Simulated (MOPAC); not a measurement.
MOPAC input (PM6):

```
PM6 FORCE THERMO(298,298) PRECISE LET GEO-OK AUX(PRECISION=9) THREADS=1
HGa

Ga    0.00000000 1    0.00000000 1    0.02133999 1
H     0.00000000 1    0.00000000 1    1.56214304 1
```

Output:

```
 *******************************************************************************
 **                                                                           **
 **                              MOPAC v23.2.5                                **
 **                                                                           **
 *******************************************************************************
 ** MOPAC's Digital Object Identifier: https://doi.org/10.5281/zenodo.6511958 **
 **                                                                           **
 ** Please cite the open-source release paper for use of this MOPAC version:  **
 ** J. E. Moussa and J. J. P. Stewart (2026)                                  **
 ** MOPAC: An open-source semiempirical molecular orbital program             **
 ** J. Open Source Softw., 11(119), 8025, https://doi.org/10.21105/joss.08025 **
 *******************************************************************************

                              PM6 CALCULATION RESULTS

 *******************************************************************************
 *  PM6        - The PM6 Hamiltonian to be used
 *  GEO-OK     - OVERRIDE INTERATOMIC DISTANCE AND OTHER SAFETY CHECKS
 *  LET        - OVERRIDE SOME SAFETY CHECKS
 *  PRECISE    - TIGHTER CRITERIA TO BE USED
 *  FORCE      - FORCE CALCULATION SPECIFIED
 *  AUX        - OUTPUT AUXILIARY INFORMATION
 *  THERMO     - THERMODYNAMIC QUANTITIES TO BE CALCULATED
 *******************************************************************************
PM6 FORCE THERMO(298,298) PRECISE LET GEO-OK AUX(PRECISION=9) THREADS=1
 HGa

   ATOM   CHEMICAL          X               Y               Z
  NUMBER   SYMBOL      (ANGSTROMS)     (ANGSTROMS)     (ANGSTROMS)

     1      Ga          0.00000000  *   0.00000000  *   0.02133999  *
     2       H          0.00000000  *   0.00000000  *   1.56214304  *

          CARTESIAN COORDINATES

    NO.       ATOM           X           Y           Z

     1        Ga          0.0000      0.0000      0.0213
     2         H          0.0000      0.0000      1.5621

 General Reference for PM6:
 "Optimization of Parameters for Semiempirical Methods V: Modification of NDDO Approximations
 and Application to 70 Elements", J. J. P. Stewart, J. Mol. Mod., 13, 1173-1213 (2007)
 URL: https://link.springer.com/article/10.1007/s00894-007-0233-4

           Empirical Formula: H Ga  =     2 atoms

      MOLECULAR POINT GROUP   :   C*v

      RHF CALCULATION, NO. OF DOUBLY OCCUPIED LEVELS = 2

          HEAT OF FORMATION =      46.759496 KCALS/MOLE

          CARTESIAN COORDINATE DERIVATIVES

   NUMBER  ATOM         X            Y            Z

     1      Ga     -0.000952     0.000000     0.000000
     2       H      0.000952     0.000000     0.000000

 DIPOLE           X         Y         Z       TOTAL
 POINT-CHG.    -0.435     0.000     0.000     0.435
 HYBRID         2.040    -0.000     0.000     2.040
 SUM            1.605    -0.000     0.000     1.605

          GRADIENT NORM =   0.00135

          MOLECULAR WEIGHT =   70.74

          ROTATIONAL CONSTANTS IN CM(-1)

          A =    0.00000000   B =    7.14688586   C =    7.14688586

           PRINCIPAL MOMENTS OF INERTIA IN UNITS OF 10**(-40)*GRAM-CM**2

          A =        0.0000   B =        3.9168   C =        3.9168

          ORIENTATION OF MOLECULE IN FORCE CALCULATION

    NO.       ATOM         X         Y         Z

     1         Ga      -0.0220    0.0000    0.0000
     2          H       1.5189    0.0000   -0.0000

    FIRST DERIVATIVES WILL BE USED IN THE CALCULATION OF SECOND DERIVATIVES

    FOR POINT-GROUP C*v  THERE ARE  84 UNIQUE SYMMETRY FUNCTIONS.

(To convert to Hartree/Bohr^2, multiply by (10^(-21) x N x a0^2)/(4.184 x 627.51) =  0.0642)

           FORCE MATRIX IN MILLIDYNES/ANGSTROM

                 Ga  1       H  2
 ------------------------------
    Ga    1   2.861369
     H    2   2.861366   2.861364

          HEAT OF FORMATION =      46.759496 KCALS/MOLE

          ZERO POINT ENERGY       3.161 KCAL/MOL

           NORMAL COORDINATE ANALYSIS (Total motion = 1 Angstrom)

   Root No.       1

                 1 Sig

                2210.9

           1   -0.0142
           2    0.0000
           3    0.0000
           4    0.9858
           5   -0.0000
           6   -0.0000

           MASS-WEIGHTED COORDINATE ANALYSIS (NORMAL COORDINATES)

   Root No.       1

                 1 Sig

                2210.9

           1   -0.1194
           2    0.0000
           3    0.0000
           4    0.9929
           5   -0.0000
           6   -0.0000

          DESCRIPTION OF VIBRATIONS

 VIBRATION          1    1Sig        ATOM PAIR     ENERGY CONTRIBUTION    RADIAL
 FREQUENCY          2210.90         Ga1 -- H 2        +100.0% (100.0%)    100.0%
 TRANSITION DIPOLE   1.0045
 TRAVEL (Ang.)       0.1752
 REDUCED MASS        0.9935
 EFFECTIVE MASS      1.2290
 FORCE CONSTANT      2.8614

      SYMMETRY NUMBER FOR POINT-GROUP C*v =  1

          SYSTEM IS A GROUND STATE

 HGa

          MOLECULE IS LINEAR

          THERE ARE  1 GENUINE VIBRATIONS IN THIS SYSTEM
          THIS THERMODYNAMICS CALCULATION IS LIMITED TO
          MOLECULES WHICH HAVE NO INTERNAL ROTATIONS

                    CALCULATED THERMODYNAMIC PROPERTIES
                                          *
   TEMP. (K)   PARTITION FUNCTION   H.O.F.    ENTHALPY  HEAT CAPACITY ENTROPY
                                   KCAL/MOL   CAL/MOLE    CAL/K/MOL  CAL/K/MOL

 298.00  VIB.     0.1000D+01                     0.1462     0.0052     0.0005
         ROT.     0.2898D+02                   592.1869     1.9872     8.6774
         INT.     0.2898D+02                   592.3331     1.9924     8.6779
         TRA.     0.5752D+27                  1480.4672     4.9680    38.6841
         TOT.                       46.759    2072.8002     6.9605    47.3620

   *: NOTE: HEATS OF FORMATION ARE RELATIVE TO THE
            ELEMENTS IN THEIR STANDARD STATE AT 298K
              (=  Standard Enthalpy of Formation).

            Hvib:  Zero-point energy is not included.
                   frequencies of less than zero cm-1 are not included.
            Hrot = (3/2)RT
            Htra = (3/2)RT + pV = (5/2)RT

            Heat capacity is Cp, not Cv

          For more information, see: HTTP://OpenMOPAC.net/Manual/thermochemistry.html

           FORCE CONSTANT IN CARTESIAN COORDINATES (Millidynes/A)

    ATOM   CHEMICAL       X               Y               Z
   NUMBER   SYMBOL  FORCE CONSTANT  FORCE CONSTANT  FORCE CONSTANT

      1      Ga        2.861366       -0.000955       -0.000955
      2       H        2.861366       -0.000955       -0.000955

 **********************
 *                    *
 * JOB ENDED NORMALLY *
 *                    *
 **********************

 == MOPAC DONE ==
```
